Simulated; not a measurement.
Consider the substitution at a C–C bond: `BSC(=C)CF` + `N#CO` → `N#COCF` + `BSC=C`.

Program: an electronic-structure code. Geometries: PBE0-D4/def2-TZVP. ΔE: electronic, gas phase. CBS: MP2 limit from def2 TZ/QZ plus the TZ coupled-cluster correction, frozen cores. This one scheme is used for every species. DFT in def2-TZVPP. B3LYP here is the variant with VWN-RPA as its local correlation; programs differ in this. One conformer a species, not always the lowest.

CCSD(T)/CBS gives -19.7 kJ/mol.

(1) Another level gave -15.9 kJ/mol. Which?
A. PBE-D4/def2-TZVPP
B. ωB97M-V/def2-TZVPP
C. CCSD(T)/def2-TZVPP
D. B3LYP-D4/def2-TZVPP

Largest T1 diagnostic among the species: 0.014.

## Answers

(1) B. ωB97M-V -15.9, B3LYP-D4 -40.3, PBE-D4 -9.9, CCSD(T)/def2-TZVPP -23.3 kJ/mol.

The D4 term adds +8.2 kJ/mol with B3LYP and +4.3 kJ/mol with PBE0; it sums over pairs of atoms, weighted by their polarisabilities, and B3LYP, whose exchange is more repulsive, gets the larger term. In def2-TZVPP, CCSD(T) changes the Hartree–Fock value by +57.7 kJ/mol (the triples alone add +7.6 kJ/mol) and MP2 changes it by +79.3 kJ/mol.

CCSD(T)/CBS has its own doubt, a few kJ/mol and more with outer-core shells, so smaller differences from it don't rank the levels.

Wall times of runs on species here (4 to 12 atoms): PBE-D4/def2-TZVPP single point (4 runs), 1.7 to 2.3 s each; PBE0-D4/def2-TZVP vibrational analysis (3 runs), 22 s to 2.1 min each. They ran on 2 to 4 threads of various AMD EPYC and Intel Xeon processors. The hosts were shared, and the program was a development build.
